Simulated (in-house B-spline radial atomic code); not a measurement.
Radial electron density of Es3+, [Rn] 5f10. All numbers are computed (scalar-relativistic (X2C) TPSSh, spin-polarised, spherical fractional occupations, exact exchange averaged over the configuration; Fermi nucleus of rms radius 5.85048 fm) with a radial B-spline atomic code at the basis-set limit, not measured.

One-electron X2C: radii and densities carry no picture-change correction, so inner-shell <1/r> comes out high (for 1s by about 2 % at Z = 33, 5 % at 54, 10 % at 75, 30 % at 118) and <r> low.

Columns: r (bohr), 4πr²n(r) (electrons per bohr), bar.

```
0.000202    10.16 ##
0.000251    13.16 ###
0.000312    16.87 ####
0.000388    21.48 #####
0.000482    27.11 ######
0.000599    34.01 #######
0.000744    42.33 #########
0.000925    52.31 ############
 0.00115    64.04 ##############
 0.00143    77.54 #################
 0.00177    92.26 ####################
 0.00221    108.7 ########################
 0.00274    124.8 ############################
 0.00341      140 ###############################
 0.00423    152.1 ##################################
 0.00526    159.4 ###################################
 0.00654    160.1 ###################################
 0.00812    153.8 ##################################
  0.0101    142.4 ###############################
  0.0125    131.2 #############################
  0.0156      127 ############################
  0.0194    136.9 ##############################
  0.0241    160.5 ###################################
  0.0299    187.2 #########################################
  0.0372    199.6 ############################################
  0.0462    186.9 #########################################
  0.0574    162.8 ####################################
  0.0714    157.5 ###################################
  0.0887    179.9 ########################################
    0.11    193.8 ###########################################
   0.137    165.4 ####################################
    0.17    127.6 ############################
   0.212    130.1 #############################
   0.263    144.5 ################################
   0.327    116.3 ##########################
   0.406    69.64 ###############
   0.505    51.05 ###########
   0.627    49.27 ###########
   0.779    39.51 #########
   0.968    26.57 ######
     1.2    18.04 ####
     1.5     11.4 ###
    1.86    5.806 #
    2.31    2.062 
    2.87   0.4799 
    3.57  0.06905 
    4.43 0.005717 
    5.51 0.0002459
```

On this grid the curve has 4 maxima, near 0.00654, 0.0372, 0.11, 0.263 bohr.

The 6p up radial function P(r) = rR(r), positive near the nucleus:

```
r (bohr)         P
0.000312  0.001074
0.000482  0.001871
0.000744  0.003282
 0.00115  0.005843
 0.00177   0.01047
 0.00274   0.01903
 0.00423   0.03428
 0.00654   0.06047
  0.0101    0.1011
  0.0156    0.1525
  0.0241    0.1883
  0.0372    0.1444
  0.0574  -0.03725
  0.0887   -0.2393
   0.137   -0.1006
   0.212    0.3113
   0.327   0.09162
   0.505   -0.4984
   0.779   0.02604
     1.2    0.8866
    1.86    0.7501
    2.87    0.2234
    4.43   0.02038
```

Timing: the calculation behind this needed 1.8 s on one thread (processor not recorded).
